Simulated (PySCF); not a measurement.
A GIAO shielding run with PySCF (density fitting, non-relativistic, gas phase) on trimethyl phosphate (COP(=O)(OC)OC, C$_{3}$H$_{9}$O$_{4}$P):

```
$ OMP_NUM_THREADS=1 python probes_run.py task.json out

{"job": {"kind": "nmr", "xc": "PBE0", "basis": "STO-3G", "pop": true}, "charge": 0, "multiplicity": 1}
C      2.312958    -1.152009     0.024031
O      0.966392    -1.053840    -0.410444
P      0.002074     0.025979     0.271965
O      0.113778     0.158232     1.740543
O     -1.431566    -0.400122    -0.296678
C     -2.133235    -1.471110     0.312145
O      0.314526     1.343791    -0.578308
C     -0.203653     2.590831    -0.145514
H      2.927582    -0.369675    -0.448606
H      2.377559    -1.056056     1.118723
H      2.685745    -2.138139    -0.283064
H     -1.738494    -2.437796    -0.038527
H     -3.186470    -1.382458     0.016286
H     -2.052386    -1.418703     1.408954
H     -0.150238     2.677029     0.950733
H      0.406680     3.378263    -0.606498
H     -1.249461     2.705789    -0.471282
```

Hardware: 1 thread of an Arm Neoverse V1, shared host. The job also computes population analyses, field gradients.

**Question.** How large is the calculation?

**Answer.** 74 electrons, 53 basis functions and 823 auxiliary functions.

**Question.** How long does it take, and how much memory does it need?

**Answer.** 5.7 s of wall time, with 12 SCF cycles and 4 response iterations; peak memory 0.45 GiB. Times on a shared host scatter by some tens of per cent.

**Question.** And these other runs on the same molecule and hardware: GIAO shielding at HF/pcSseg-1; GIAO shielding at KT2/pcSseg-1; GIAO shielding at PBE0/6-311+G(2d,p); GIAO shielding at PBE0/6-31G; GIAO shielding at PBE0/6-31G*?

**Answer.** HF/pcSseg-1: 188 functions, 13 s; KT2/pcSseg-1: 188 functions, 37 s; PBE0/6-311+G(2d,p): 278 functions, 47 s; PBE0/6-31G: 94 functions, 12 s; PBE0/6-31G*: 134 functions, 16 s.
